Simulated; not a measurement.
Li2+, 1 electrons, occupied as 1s1 (the NIST ground configuration).

All-electron calculation, Dirac Kohn-Sham, HCTH/407, spin-unpolarised, spherical densities, finite nucleus; Fermi nuclear charge, rms radius 2.444 fm. Program: a radial shooting solver on a logarithmic mesh with Libxc functionals.

Energy parts (hartree):
part                    energy
total                 -4.36398
kinetic                4.33258
electron-nucleus      -8.83044
Hartree                0.91494
exchange-correlation  -0.78106

Orbitals (lengths in bohr, moments of r in powers of bohr; r(90%) holds 90 % of the orbital's charge):
orbital  occ.  eigenvalue (hartree)  r(90%)
1s1/2       1              -3.64712   0.919

The highest occupied level is 1s1/2 at -99.243 eV. The density falls to 0.001 e/bohr^3 at r = 1.55 bohr. For comparison, the ionisation energy in NIST's Atomic Spectra Database is 122.45 eV (theoretical). In exact Kohn-Sham theory the highest level is minus the ionisation energy, but local and semilocal functionals leave it too shallow, through self-interaction and a potential that decays too fast; potentials with the right tail come closer.

Beside tabulated values, note that spin-unpolarised runs miss the spin-polarisation part of the exchange energy of open shells.

Cost: the run behind this took 0.32 s of wall time on one thread of Arm Neoverse N1. The host was shared, so the time is rough.
